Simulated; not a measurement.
Species: the californium ion Cf2+. Configuration: [Rn] 5f10 (the NIST ground configuration). All-electron calculation, Dirac Kohn-Sham, relativistic LDA (MacDonald-Vosko exchange, VWN5 correlation), spin-unpolarised, spherical densities, finite nucleus; open shells fill j = l - 1/2 first; Fermi nuclear charge, rms radius 5.84 fm (estimated from 0.836 A^(1/3) + 0.57 fm). Program: a radial shooting solver on a logarithmic mesh with Libxc functionals.

Normalised radial functions P(r) = r R(r) (large component), r in bohr:

r            5f5/2    6d3/2
0.0005137   0.0000   0.0000
0.0007019   0.0000   0.0000
0.0009665   0.0000   0.0000
0.00132     0.0000   0.0001
0.001804    0.0000   0.0001
0.002484    0.0000   0.0002
0.003394    0.0000   0.0004
0.004637    0.0000   0.0008
0.006334    0.0000   0.0017
0.008723    0.0001   0.0035
0.01192     0.0004   0.0071
0.01628     0.0012   0.0143
0.02242     0.0036   0.0281
0.03063     0.0100   0.0509
0.04185     0.0259   0.0840
0.05763     0.0639   0.1213
0.07873     0.1391   0.1370
0.1076      0.2647   0.0944
0.1469      0.4207  -0.0245
0.2023      0.5189  -0.1620
0.2764      0.4086  -0.1686
0.3777      0.0186   0.0222
0.5201     -0.5362   0.2566
0.7105     -0.9269   0.2453
0.9707     -0.9762  -0.0583
1.337      -0.7560  -0.4425
1.826      -0.4729  -0.6599
2.495      -0.2437  -0.6497
3.408      -0.0988  -0.4616
4.694      -0.0273  -0.2208
6.412      -0.0047  -0.0666
8.76       -0.0004  -0.0107

5f5/2: eigenvalue -19.280 eV, 1 radial node at r = 0.382 bohr, <r> = 1.17 bohr, 90 % of the charge inside 1.89 bohr. 6d3/2 (empty): eigenvalue -13.801 eV, 3 radial nodes at r = 0.139, 0.367, 0.925 bohr, <r> = 2.58 bohr, 90 % of the charge inside 3.91 bohr.

Run time: the run behind this took 0.22 s (wall time) on one thread (processor not recorded).
